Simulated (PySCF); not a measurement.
H2BFS2 (SMILES FB(S)S), singlet, at a GFN2-xTB geometry; PBE0/6-31G, TDA run with PySCF.

Starting point, a job that works:

Input for PySCF:
```python
from pyscf import gto, scf, dft, tdscf

mol = gto.Mole()
mol.atom = '''
    B    -0.33769502   -0.17264579   -0.01186706
    F    -1.51149159   -0.77274655   -0.05311588
    S    -0.22763847    1.44754338   -0.79788070
    H     1.05430138    1.69941210   -0.54902815
    S     0.99490062   -1.05528239    0.82484334
    H     1.96140358   -0.15763998    0.65500414
'''
mol.basis = '6-31g'
mol.verbose = 4
mol.build()

mf = dft.RKS(mol)
mf.xc = 'pbe0'
mf.kernel()
td = mf.TDA()
td.nstates = 5
td.kernel()
td.analyze()
```

It converges to -921.84575 Eh.

Edit:
```diff
 mf.kernel()
-td = mf.TDA()
+td = mf.TDDFT_TDA()
 td.nstates = 5
```

Problem. Predict the outcome of the edited job.

Solution. The class name is misspelt. The run stops with an error: `AttributeError: 'RKS' object has no attribute 'TDDFT_TDA'`.

Edit:
```diff
 '''
-mol.basis = '6-31g'
+mol.basis = 'sto-3g'
 mol.build()
```

Problem. What happens when this is run?

Solution. A minimal basis was used for excited states. The run ends without an error and gives excitation energies of 7.32, 7.52, 8.72, 8.81, 9.44 eV, where the correct input gives 6.31, 6.77, 7.19, 7.36, 7.81 eV.

Edit:
```diff
 td.nstates = 5
+td.max_cycle = 1
 td.kernel()
```

Problem. What does the program do after this edit?

Solution. td.max_cycle is too small. The run doesn't converge: `TD-SCF states [0, 1, 2, 3, 4] not converged.`.

Edit:
```diff
 td = mf.TDA()
-td.nstates = 5
+td.nstate = 5
 td.kernel()
```

Problem. What does the program do after this edit?

Solution. td.nstate is no attribute, so the default of three states ran. The run ends without an error and gives excitation energies of 6.31, 6.77, 7.19 eV, where the correct input gives 6.31, 6.77, 7.19, 7.36, 7.81 eV.
